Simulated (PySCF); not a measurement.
Si(H)2(OMe)(PH2) (CH₇OPSi), SMILES CO[SiH2]P. Heavy atoms are numbered as in [SiH2:1]([PH2:2])[O:3][CH3:4]. Hydrogens are named by the atom that carries them.

Coordinates come from a B3LYP-D3(BJ)/def2-SVP optimisation. One conformer was computed; it need not be the lowest.

All values below come from PBE/def2-TZVP (PySCF).

ESP charges are fitted to the potential on shells at 1.4 to 2.0 van der Waals radii. Atomic charges (e), one atom of each kind:

```json
[
 {"atom": "Si1 (SiH2)", "meta-Löwdin": "0.69", "ESP fit": "0.39", "IAO": "0.79", "Löwdin": "-0.02", "Mulliken": "0.29"},
 {"atom": "P2 (PH2)", "meta-Löwdin": "-0.20", "ESP fit": "-0.27", "IAO": "-0.15", "Löwdin": "0.04", "Mulliken": "-0.26"},
 {"atom": "O3", "meta-Löwdin": "-0.57", "ESP fit": "-0.26", "IAO": "-0.61", "Löwdin": "0.06", "Mulliken": "-0.30"},
 {"atom": "C4 (CH3)", "meta-Löwdin": "-0.13", "ESP fit": "-0.17", "IAO": "(withheld)", "Löwdin": "-0.38", "Mulliken": "-0.21"},
 {"atom": "H on Si1", "meta-Löwdin": "-0.09", "ESP fit": "-0.09", "IAO": "(withheld)", "Löwdin": "-0.03", "Mulliken": "-0.02"},
 {"atom": "H on P2", "meta-Löwdin": "0.03", "ESP fit": "0.08", "IAO": "(withheld)", "Löwdin": "0.03", "Mulliken": "0.08"},
 {"atom": "H on C4", "meta-Löwdin": "0.11", "ESP fit": "0.09", "IAO": "0.13", "Löwdin": "0.11", "Mulliken": "0.11"}
]
```

Some entries are withheld; supply them. (Estimate from the structure and the level; the computed values follow.)


- C4 (CH3), IAO: -0.22
- H on Si1, IAO: -0.11
- H on P2, IAO: 0.01

Give the Mayer and Wiberg (Löwdin basis) orders of the bonds. (Estimate from the structure and the level; the computed values follow.)


| bond | Mayer | Wiberg |
|---|---|---|
| Si1–P2 | 1.05 | 1.36 |
| Si1–O3 | 1.19 | 1.59 |
| O3–C4 | 0.98 | 1.54 |
